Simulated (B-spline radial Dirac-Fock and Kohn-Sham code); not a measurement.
**Am³⁹⁺: eigenvalues, ΔSCF and the reference**

System: the Am³⁹⁺ ion, 1s2 2s2 2p6 3s2 3p6 3d10 4s2 4p6 4d10 4f10.

The density-functional columns are spherical, spin-unpolarised Dirac-Kohn-Sham results without Breit or QED terms: −ε is minus the orbital energy of the initial state and ΔSCF the difference of two total energies. The reference in the last column comes from Dirac-Fock energy differences between relaxed states, corrected for Breit and QED terms. All numbers are from a radial finite-basis atomic code, in eV; a selection of levels is shown. The Kohn-Sham columns are given as differences from the reference. For the 1s level of heavy atoms much of the gap between ΔSCF and the reference is the Breit and QED part, -824.2 eV here; for other levels the error of the functional can be larger.

```csv
level,LDA −ε − DF,LDA ΔSCF − DF,Dirac-Fock
K,-10.7,+825.0,126460.4
L1,-205.2,-25.8,25284.2
L2,-125.7,+104.1,24425.3
L3,-174.8,+4.7,19980.9
M1,-135.1,-67.3,7576.6
M2,-108.9,-36.5,7189.2
M3,-110.8,-47.1,6140.3
M4,-86.3,-12.4,5539.4
M5,-89.7,-18.7,5332.6
N1,-75.9,-39.4,2969.4
N2,-64.2,-27.4,2792.0
N3,-63.7,-29.9,2493.1
N4,-46.9,-12.4,2212.1
N5,-47.3,-13.5,2155.8
"N6,7",-34.8,+1.1,1793.8
```

Values without a named source are computed, but for edge energies of neutral atoms, which are taken from tables.
